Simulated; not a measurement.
Calculated with an electronic-structure code (gas phase, PBE0-D4/def2-TZVP geometries, no zero-point term in ΔE). CCSD(T)/CBS is the MP2 limit (def2-TZVPP, def2-QZVPP) plus CCSD(T) − MP2 in def2-TZVPP, frozen cores. Functionals use def2-TZVPP. Elements past krypton have def2 core potentials. For Mo outer-core shells are correlated without core-valence functions, which leaves a few kJ/mol of doubt a bond. Scalar relativity is left out up to krypton. Each species was taken in one conformer, which may not be the lowest.

Reaction (redistribution): `C[O][Zn][Cl]` + `[NH]=[Mo](=[NH])([NH2])[Cl]` → `C[O][Zn][NH2]` + `[NH]=[Mo](=[NH])([Cl])[Cl]`

**Question.** Is it downhill or uphill in electronic energy at CCSD(T)/CBS, and by how much? (An estimate is asked.)

**Answer.** Computed: Uphill: ΔE = +55.9 kJ/mol.

**Question.** What do these levels give: revPBE-D4, ωB97X-V, ωB97M-V, r2SCAN, HF/def2-QZVPP, SCS-MP2/def2-QZVPP? (An estimate is asked.)

**Answer.** The calculation gave: revPBE-D4 48.4, ωB97X-V 59.2, ωB97M-V 58.0, r2SCAN 51.7, HF/def2-QZVPP 82.2, SCS-MP2/def2-QZVPP 41.7 kJ/mol.

**Question.** What do rigid-rotor, harmonic-oscillator terms from PBE0-D4/def2-TZVP frequencies (298.15 K, 1 bar) make of the CCSD(T)/CBS value? (An estimate is asked.)

**Answer.** Computed: ΔZPE = -1.9 kJ/mol, ΔH = +55.0 kJ/mol, ΔS = 3 J/(mol·K), ΔG = +54.1 kJ/mol.

Largest T1 diagnostic among the species: 0.021, so the coupled-cluster value is less sure than usual.

In def2-TZVPP, CCSD(T) changes the Hartree–Fock value by −28.4 kJ/mol (the triples alone add −4.2 kJ/mol) and MP2 changes it by −47.7 kJ/mol. From PBE to PBE0 (25 % exact exchange), in def2-TZVPP and without D4, ΔE moves by +8.7 kJ/mol.

Wall-clock times of runs on species here (7 to 9 atoms): revPBE-D4/def2-TZVPP single point (4 runs), 0.65 to 3.9 s each; wB97X-V/def2-TZVPP single point (4 runs), 2.1 to 16 s each; PBE0-D4/def2-TZVP relaxation (4 runs), 14 to 51 s each; CCSD(T)/def2-TZVPP single point (2 runs), 2.6 to 6 min each. They ran on 4 threads of various AMD EPYC and Arm Neoverse processors (where recorded). Some hosts were shared, so the times are rough. The program was a development build.
